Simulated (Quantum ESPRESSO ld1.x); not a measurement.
Am V, configuration [Rn] 5f4 6d1 (not the ground configuration). All-electron calculation, Dirac Kohn-Sham, Engel-Vosko exchange with Perdew-Wang LDA correlation, spin-unpolarised, spherical densities, point nucleus; open shells are shared between the two j in proportion to 2j + 1. Program: ld1.x of Quantum ESPRESSO 7.5.

Spin-orbit splittings of the eigenvalues, e(l+1/2) - e(l-1/2), with zeta = 2 splitting/(2l+1) and mean radii in bohr:

| shell | occ. | splitting (eV) | zeta (eV) | <r> j=l-1/2 | <r> j=l+1/2 |
|---|---|---|---|---|---|
| 2p | 6 | 4496 | 2997 | 0.04333 | 0.05399 |
| 3p | 6 | 1045 | 696.7 | 0.1314 | 0.1505 |
| 3d | 10 | 207.9 | 83.16 | 0.1295 | 0.1351 |
| 4p | 6 | 276.9 | 184.6 | 0.3014 | 0.3386 |
| 4d | 10 | 50.35 | 20.14 | 0.3340 | 0.3450 |
| 4f | 14 | 13.49 | 3.855 | 0.3311 | 0.3365 |
| 5p | 6 | 68.14 | 45.42 | 0.6487 | 0.7265 |
| 5d | 10 | 10.30 | 4.118 | 0.8019 | 0.8283 |
| 5f | 4 | 1.464 | 0.4184 | 1.141 | 1.164 |
| 6p | 6 | 12.74 | 8.495 | 1.466 | 1.662 |
| 6d | 1 | 1.270 | 0.5081 | 2.169 | 2.248 |

Timing: the calculation behind this needed 0.92 s of wall time on one thread (processor not recorded).
